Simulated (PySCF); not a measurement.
**Structure revision by computed shifts**

A compound C$_{4}$H$_{11}$NOSi gives the data below (simulated from a calculation) and was assigned the structure `C=C(C)O[SiH2]NC`.

¹³C{¹H} NMR (computed): δ 169.1 (CH2), 71.4 (CH), 28.1 (CH3, 2C).

¹H NMR (600 MHz, computed): δ 8.70 (m, 1H), 8.55 (m, 1H), 5.14 (s, 2H), 4.32 (sept, 1H), 1.34 (d, 6H).

Level of theory: GIAO PBE0/pcSseg-1 shieldings, geometry: GFN2-xTB, in PySCF (relativity neglected, one conformer, in vacuum, fast rotation and ring inversion assumed for equivalent nuclei).

Shifts are taken against calculated references (same method and geometry level): ¹H (σ = 31.72 ppm) and ¹³C (σ = 186.93 ppm) vs TMS.

Question: Compare with the shifts computed for the proposed structure, pairing carbons in order of shift.

Answer: Atoms are numbered as in `[CH2:1]=[C:2]([CH3:3])[O:4][SiH2:5][NH:6][CH3:7]`. Hydrogens are named by the atom that carries them.

| atom | computed for proposal | given list | difference |
| --- | --- | --- | --- |
| C2 | 164.3 | 169.1 | -4.8 |
| C1 | 90.7 | 71.4 | +19.3 |
| C7 | 28.0 | 28.1 | -0.1 |
| C3 | 25.5 | 28.1 | -2.6 |

The rms difference is 10.0 ppm and the largest +19.3 ppm at C1 (β carbon of an enol-ether or enamine type C=C). The proposal also would give 4 carbon signals, not 3. The carbon types in order of shift don't match either: C, CH2, CH3, CH3 for the proposal against CH2, CH, CH3, CH3 in the data. The proposal doesn't fit.

Question: Which isomer fits?

Answer: `C=N[SiH2]OC(C)C`.

1. Carbon types of the structure: 1 × CH, 1 × CH2, 2 × CH3, leaving 2 H on heteroatoms.
2. δC 169.1: C=N carbon.
3. δC 71.4: sp3 CH bonded to O; pulled downfield by the heteroatom.
4. δH 8.70, 8.55: hydrogen on a C=N carbon.
5. δH 4.32: hydrogen on an sp3 CH bonded to O; its carbon carries O, hence the downfield position.

Other isomers checked: CCC/C=N/[SiH2]O (rms 14.7 ppm); CCC/C=N\[SiH2]O (rms 15.0 ppm).

This is the structure that produced the data.

Shifts are as computed. Against solution values, carbons near 30 ppm lie about +3 ppm off and those near 130 ppm about +5 ppm. Of 1211 compounds with measured shifts, 218 miss one by over three times the rms of a fit or turn the order of signals round; such compounds aren't used in these exercises. Multiplicities follow the n + 1 count of equivalent neighbours, as no J values were calculated; m marks all less simple cases, F and P coupling included.

Cost: 4 timed runs behind this (PBE0/pcSseg-1 NMR shielding; inputs of 18 atoms) took 48 to 64 s of wall time each, on one thread of Arm Neoverse N1. The hosts were shared with other jobs, which can slow a run.
